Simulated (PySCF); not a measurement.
## Peak assignment

Bonds: Hf1-C2, Hf1-C4, Hf1-C5, Hf1-C6, Hf1-C7, Hf1-F15, Hf1-F16, Hf1-F17, C2-C3, C2-C4, C2-C7, C4-C5, C5-C6, C6-C7. C3 carries H8, H9, H10; C4 carries H11; C5 carries H12; C6 carries H13; C7 carries H14.

Computed data (PySCF 2.14): PBE0-D3(BJ)/def2-SVP structure, σ from GIAO-KT2/pcSseg-1 (def2-TZVP on Hf). scalar relativity only through the core potential, averaged over atoms made equivalent by symmetry, fast rotation or ring inversion, gas phase, one computed conformer.

Shifts are taken against calculated references (same method and geometry level): ¹³C and ¹H against TMS.

**Question.** Assign these signals to the numbered atoms. ¹³C{¹H} NMR (computed): δ 122.4 (C), 112.2 (CH), 109.4 (CH), 15.8 (CH3).

**Answer.** 
122.4 → C2, carbon bonded to 3 C, Hf
112.2 → C4/C7, carbon bonded to 2 C, Hf, H
109.4 → C5/C6, carbon bonded to 2 C, Hf, H
15.8 → C3, carbon bonded to C, 3 H

**Question.** Assign these signals to the numbered atoms. ¹H NMR (600 MHz, computed): δ 6.28 (m, 2H), 6.26 (m, 2H), 2.38 (s, 3H).

**Answer.** 
6.28 → H12/H13, hydrogen on a carbon bonded to 2 C, Hf
6.26 → H11/H14, hydrogen on a carbon bonded to 2 C, Hf
2.38 → H8/H9/H10, hydrogen on a carbon bonded to C

H12/H13 and H11/H14 lie closer than the usual error of such a calculation, so a measured spectrum could show them in the other order.

Hf is described by an effective core potential, so it has no shielding of its own here; spin–orbit effects on the atoms bonded to it, which can be large, are absent, and the values of these neighbours are rough. Splittings by ¹⁹F in the carbon and heteronuclear signals aren't shown, as no couplings were computed. Shifts are as computed, not scaled to solution data. Of 1211 compounds with measured shifts, 218 miss one by over three times the rms of a fit or turn the order of signals round; such compounds aren't used in these exercises. The averaged F atoms aren't alike in the static structure (σ from 68 to 85 ppm); the average presumes fast exchange among these sites. No couplings were computed; multiplicities are counted from neighbouring protons, with m where these are inequivalent, close in shift, in a saturated or five-membered ring or joined by F or P, and br s for small geminal =CH2 splittings.

Run time: the KT2/pcSseg-1 Hf:def2-TZVP NMR shielding run behind this (17 atoms in its input) took 3 min of wall time on one thread of Intel Xeon at 2.5 GHz, with a peak memory of 1.1 GiB. The host was shared with other jobs, which can slow a run.
